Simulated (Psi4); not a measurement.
HgI$_{2}$, charge -1, doublet, geometry from GFN2-xTB (such geometries of metal compounds can be far from the true shape) (a state made from the parent by changing its charge; the spin is typed, not shown lowest) (core potentials on Hg, I) (a gas-phase anion, which may not be bound at this level). Base run: PBE0/def2-SV(P) in Psi4 1.11.

The Psi4 input:
```
memory 2 GB

molecule mol {
-1 2
Hg    0.695869    0.433146    0.404370
I    -0.845178    1.799579   -2.032322
I    -0.205191   -2.453384    1.421951
}

set {
  basis def2-sv(p)
  reference uks
}

energy('pbe0')
print_variables()
```

Variants of this job, named by their change:

| change | ΔE vs base (kcal/mol) | <S^2> | SCF cycles | outcome |
|---|---|---|---|---|
| base | 0.000 | 0.755 | 11 | converged |
| charge = -2; multiplicity = 1 | 33.75 | 0.000 | 8 | converged |
| charge = 0; multiplicity = 3 | 103.3 | 2.005 | 27 | converged |
| charge = 1; multiplicity = 2 | 301.4 | 0.772 | 20 | converged |
| charge = 0; multiplicity = 1 | 87.8 | 0.000 | 11 | converged |
| charge = -1; multiplicity = 4 | - | - | - | not converged |
| charge = -1; multiplicity = 6 | 247.4 | 8.757 | 17 | converged |

Open shells are given as the SCF converged; they aren't shown to be the lowest states, and a large step between rows can be another state.

All states are at the same geometry, so the differences are vertical. Another spin state of an ion may lie lower. Anions depend strongly on diffuse functions, and one that lies above the neutral species isn't bound at this level. A row whose <S^2> is well above S(S+1) is a mixture of spin states.
